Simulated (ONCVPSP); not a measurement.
## Building the ONCV potential for Zr (PBE, scalar-relativistic).

ONCVPSP 4.0.1 was run on this input:

```
# ATOM AND REFERENCE CONFIGURATION
# atsym  z   nc   nv     iexc    psfile
  Zr 40.00    6    5        4      upf
#
#   n    l    f
    1    0    2.00
    2    0    2.00
    2    1    6.00
    3    0    2.00
    3    1    6.00
    3    2   10.00
    4    0    2.00
    4    1    6.00
    4    2    2.00
    5    0    1.75
    5    1    0.25
#
# PSEUDOPOTENTIAL AND OPTIMIZATION
# lmax
    2
#
#   l,   rc,      ep,       ncon, nbas, qcut
    0    1.75    0.00    3    8    8.50
    1    2.60    0.00    3    6    5.90
    2    2.70    0.00    4    8    5.30
#
# LOCAL POTENTIAL
# lloc, lpopt,  rc(5),   dvloc0
    4    5    1.35    0.00
#
# VANDERBILT-KLEINMAN-BYLANDER PROJECTORs
# l, nproj, debl
    0    3    3.70
    1    2    2.90
    2    1    3.80
#
# MODEL CORE CHARGE
# icmod, fcfact, rcfact
    0    0.00    0.00
#
# LOG DERIVATIVE ANALYSIS
# epsh1, epsh2, depsh
   -4.00    5.00    0.02
#
# OUTPUT GRID
# rlmax, drl
    6.00    0.01
#
# TEST CONFIGURATIONS
# ncnf
    4
# nvcnf
#   n    l    f
    5
    4    0    2.00
    4    1    6.00
    4    2    2.00
    5    0    2.00
    5    1    0.00
#
    5
    4    0    2.00
    4    1    6.00
    4    2    2.00
    5    0    1.00
    5    1    0.00
#
    5
    4    0    2.00
    4    1    6.00
    4    2    2.00
    5    0    0.00
    5    1    0.00
#
    5
    4    0    2.00
    4    1    6.00
    4    2    2.50
    5    0    1.50
    5    1    0.00
#
```

Command:

```bash
oncvpsp.x < Zr.dat > Zr.out
```

The program printed (shortened: citation, most of the input echo, consistency checks and plot data are left out):

```
ONCVPSP  (Optimized Norm-Conservinng Vanderbilt PSeudopotential)
scalar-relativistic version 4.0.1

#   n    l    f        energy (Ha)
    1    0    2.00    -6.5507373E+02
    2    0    2.00    -9.0776781E+01
    2    1    6.00    -8.0950406E+01
    3    0    2.00    -1.4886796E+01
    3    1    6.00    -1.1685452E+01
    3    2   10.00    -6.4321085E+00
    4    0    2.00    -2.0147994E+00
    4    1    6.00    -1.2046941E+00
    4    2    2.00    -1.4238157E-01
    5    0    1.75    -1.7019694E-01
    5    1    0.25    -5.9759646E-02

Reference configufation results
  iterations    25
  all-electron total energy (Ha)   -3.59850354D+03

Begin loop to  construct optimized pseudo wave functions
and semi-local pseudopoentials for all angular momenta

   Wellstate for l =  0  n =  7
     eigenvalue =   3.5298
     asymptotic potential =   4.0298
     half-point radius =  3.4678

Calculating optimized projector #   1

 for l=   0

    Fraction of norm inside rc  0.894170
    Optimizing pswf for qcut=   8.51 a_B^-1,  ecut=  36.23 Ha
    Residual kinetic energy error=  2.64D-08 Ha

    Energy error per electron        Cutoff
         Ha          eV             Ha
         0.01000     0.27211       16.45
         0.00100     0.02721       21.54
         0.00010     0.00272       25.66
         0.00001     0.00027       29.10

Calculating optimized projector #   2

 for l=   0

    Fraction of norm inside rc  0.044655
    Optimizing pswf for qcut=   8.51 a_B^-1,  ecut=  36.23 Ha
    Residual kinetic energy error=  5.44D-09 Ha

    Energy error per electron        Cutoff
         Ha          eV             Ha
         0.01000     0.27211       12.05
         0.00100     0.02721       18.35
         0.00010     0.00272       23.28
         0.00001     0.00027       27.37

Calculating optimized projector #   3

 for l=   0

    Fraction of norm inside rc  0.102294
    Optimizing pswf for qcut=   8.51 a_B^-1,  ecut=  36.23 Ha
    Residual kinetic energy error=  1.74D-07 Ha

    Energy error per electron        Cutoff
         Ha          eV             Ha
         0.01000     0.27211       18.15
         0.00100     0.02721       23.63
         0.00010     0.00272       28.01
         0.00001     0.00027       31.42

Calculating optimized projector #   1

 for l=   1

    Fraction of norm inside rc  0.977516
    Optimizing pswf for qcut=   5.90 a_B^-1,  ecut=  17.38 Ha
    Residual kinetic energy error=  9.23D-09 Ha

    Energy error per electron        Cutoff
         Ha          eV             Ha
         0.01000     0.27211        7.64
         0.00100     0.02721       10.03
         0.00010     0.00272       12.03
         0.00001     0.00027       13.66

Calculating optimized projector #   2

 for l=   1

    Fraction of norm inside rc  0.059824
    Optimizing pswf for qcut=   5.90 a_B^-1,  ecut=  17.38 Ha
    Residual kinetic energy error=  8.69D-10 Ha

    Energy error per electron        Cutoff
         Ha          eV             Ha
         0.01000     0.27211        4.98
         0.00100     0.02721        7.73
         0.00010     0.00272       10.10
         0.00001     0.00027       12.06

Calculating optimized projector #   1

 for l=   2

    Fraction of norm inside rc  0.721347
    Optimizing pswf for qcut=   5.30 a_B^-1,  ecut=  14.04 Ha
    Residual kinetic energy error=  3.88D-06 Ha

    Energy error per electron        Cutoff
         Ha          eV             Ha
         0.01000     0.27211        8.02
         0.00100     0.02721       10.30
         0.00010     0.00272       11.92
         0.00001     0.00027       13.89

Construct Vanderbilt / Kleinmman-Bylander projectors

B matrix Hermiticity error, ll=   0
   1   2    1.4007E-04
   1   3    5.2045E-04
   2   3   -1.3248E-04

  Orthonormal projector coefficients  1.4484E+01  1.9488E+00  1.7745E-01

B matrix Hermiticity error, ll=   1
   1   2    5.0868E-05

  Orthonormal projector coefficients  3.9927E+00  5.3298E-01

Pseudoatom total energy  -46.893112

Diagnostic tests using Vanderbilt-Kleinman-Bylander pseudopotentials
  1 or more projectors used as specified by nproj input data

   l    rcore       rmatch      e in        delta e   norm test  slope test

   0   1.7519020   1.8050936  -2.0147994  -0.0000003   1.0001263   1.0001275
   0   1.7519020   1.8050936  -0.1701969   0.0000032   1.0000425   1.0000340
   0   1.7519020   1.8050936   3.5298031   0.0000911   1.0003226   1.0003226

   1   2.6000191   2.6789614  -1.2046941   0.0000002   1.0000884   1.0000832
   1   2.6000191   2.6789614  -0.0597596   0.0000008   1.0000163   1.0000109

   2   2.7112053   2.7935234  -0.1423816  -0.0000003   0.9999997   1.0000021

 Testing for bound ghosts
   n   l    E NL Schr. Eq   E Basis Diag.   E Cutoff

   1   0       -2.014800       -2.014797    114.05
   2   0       -0.170194       -0.093533    114.05

   2   1       -1.204694       -1.204668     23.25
   3   1       -0.059759       -0.034435     23.25

   3   2       -0.142382       -0.141762     35.13

 Testing for highly-localized positive-energy ghosts
       l    <radius>/rc     E Basis Diag.   E Cutoff

       0        0.433915       13.420535    114.05  WARNING - GHOST(+)

Test configuration 0

   n   l     f        eae           eps        diff
   1   0  2.0000 -655.07372783
   2   0  2.0000  -90.77678091
   2   1  6.0000  -80.95040621
   3   0  2.0000  -14.88679562
   3   1  6.0000  -11.68545152
   3   2 10.0000   -6.43210855
   4   0  2.0000   -2.01479942   -2.01479967   -2.53D-07
   4   1  6.0000   -1.20469412   -1.20469390    2.23D-07
   4   2  2.0000   -0.14238157   -0.14238191   -3.34D-07
   5   0  1.7500   -0.17019694   -0.17019371    3.22D-06
   5   1  0.2500   -0.05975965   -0.05975886    7.90D-07

    Total energies and differences
      AE_ref= -3.59850354D+03  AE_tst= -3.59850354D+03  dif=  0.00D+00
      PS_ref= -4.68931123D+01  PS_tst= -4.68931123D+01  dif=  1.42D-13
      PSP excitation error= -1.42D-13

Test configuration 1

   n   l     f        eae           eps        diff
   1   0  2.0000 -655.06182565
   2   0  2.0000  -90.76510844
   2   1  6.0000  -80.93873135
   3   0  2.0000  -14.87504184
   3   1  6.0000  -11.67370344
   3   2 10.0000   -6.42038136
   4   0  2.0000   -2.00302059   -2.00297545    4.51D-05
   4   1  6.0000   -1.19294487   -1.19291320    3.17D-05
   4   2  2.0000   -0.13226204   -0.13224104    2.10D-05
   5   0  2.0000   -0.16314901   -0.16314708    1.94D-06

    Total energies and differences
      AE_ref= -3.59850354D+03  AE_tst= -3.59853098D+03  dif= -2.74D-02
      PS_ref= -4.68931123D+01  PS_tst= -4.69205540D+01  dif= -2.74D-02
      PSP excitation error=  2.46D-06

Test configuration 2

   n   l     f        eae           eps        diff
   1   0  2.0000 -655.30965741
   2   0  2.0000  -91.01055422
   2   1  6.0000  -81.18433961
   3   0  2.0000  -15.12067150
   3   1  6.0000  -11.91930684
   3   2 10.0000   -6.66581313
   4   0  2.0000   -2.24831199   -2.24890946   -5.97D-04
   4   1  6.0000   -1.43842228   -1.43889140   -4.69D-04
   4   2  2.0000   -0.36685036   -0.36703576   -1.85D-04
   5   0  1.0000   -0.36546398   -0.36547894   -1.50D-05

    Total energies and differences
      AE_ref= -3.59850354D+03  AE_tst= -3.59826868D+03  dif=  2.35D-01
      PS_ref= -4.68931123D+01  PS_tst= -4.66582208D+01  dif=  2.35D-01
      PSP excitation error= -3.49D-05

Test configuration 3

   n   l     f        eae           eps        diff
   1   0  2.0000 -655.60251622
   2   0  2.0000  -91.30033187
   2   1  6.0000  -81.47432123
   3   0  2.0000  -15.41027674
   3   1  6.0000  -12.20886567
   3   2 10.0000   -6.95516886
   4   0  2.0000   -2.53524430   -2.53679329   -1.55D-03
   4   1  6.0000   -1.72426830   -1.72553637   -1.27D-03
   4   2  2.0000   -0.63575278   -0.63629980   -5.47D-04

    Total energies and differences
      AE_ref= -3.59850354D+03  AE_tst= -3.59779313D+03  dif=  7.10D-01
      PS_ref= -4.68931123D+01  PS_tst= -4.61825202D+01  dif=  7.11D-01
      PSP excitation error= -1.86D-04

Test configuration 4

   n   l     f        eae           eps        diff
   1   0  2.0000 -655.02039586
   2   0  2.0000  -90.72010095
   2   1  6.0000  -80.89398728
   3   0  2.0000  -14.83086426
   3   1  6.0000  -11.62950685
   3   2 10.0000   -6.37590377
   4   0  2.0000   -1.96179794   -1.96249344   -6.95D-04
   4   1  6.0000   -1.15438829   -1.15484512   -4.57D-04
   4   2  2.5000   -0.10694613   -0.10710100   -1.55D-04
   5   0  1.5000   -0.15134645   -0.15123408    1.12D-04

    Total energies and differences
      AE_ref= -3.59850354D+03  AE_tst= -3.59851209D+03  dif= -8.55D-03
      PS_ref= -4.68931123D+01  PS_tst= -4.69017007D+01  dif= -8.59D-03
      PSP excitation error=  3.59D-05
```

The run took about 3.2 s on one core of a shared server CPU.
